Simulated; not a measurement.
Relaxation path of Si(Me)4 (intended: SMILES C[Si](C)(C)C) (flat 2D drawing taken as the geometry). Method: PBE0/def2-TZVP, restricted as run.

SMILES: C[Si](C)(C)C
```xyz
17

C      1.3496     1.3496     0.0000
Si     0.0000     0.0000     0.0000
C     -1.3496    -1.3496     0.0000
C     -1.3496     1.3496     0.0000
C      1.3496    -1.3496     0.0000
H      2.1176     2.1176     0.0000
H      2.2055     0.6810     0.0000
H      0.6810     2.2055     0.0000
H     -2.1177    -2.1177     0.0000
H     -2.2054    -0.6810     0.0000
H     -0.6811    -2.2053     0.0000
H     -2.1174     2.1175     0.0000
H     -2.2056     0.6809     0.0000
H     -0.6809     2.2055     0.0000
H      2.1175    -2.1175     0.0000
H      0.6810    -2.2055     0.0000
H      2.2054    -0.6810     0.0000
```
Charge 0, spin multiplicity 1.

Energy above the end point at the optimiser's evaluations (trial steps that it rejected included):

| evaluation | kcal/mol |
|---|---|
| 1 | 454.34 |
| 3 | 422.70 |
| 5 | 376.06 |
| 7 | 348.55 |
| 9 | 305.17 |
| 11 | 231.64 |
| 13 | 144.51 |
| 15 | 105.78 |
| 17 | 78.75 |
| 19 | 51.67 |
| 21 | 28.71 |
| 23 | 11.47 |
| 25 | 3.81 |
| 27 | 2.00 |
| 29 | 1.60 |
| 31 | 1.00 |
| 33 | 0.13 |
| 35 | 0.08 |
| 37 | 0.01 |
| 39 | 0.00 |

Distances along the way (Å):

```
evaluation  C1–Si2  Si2–C3  Si2–C5
----------  ------  ------  ------
1             1.91    1.91    1.91
8             2.47    2.48    2.47
16            1.98    1.98    1.95
23            1.90    1.90    1.88
31            1.88    1.88    1.88
39            1.88    1.88    1.88
```

Outcome: the intended bonds are there; minimum (Td). The run left the plane of its flat start without a push: numerical noise or an electronic solution of lower symmetry broke it.
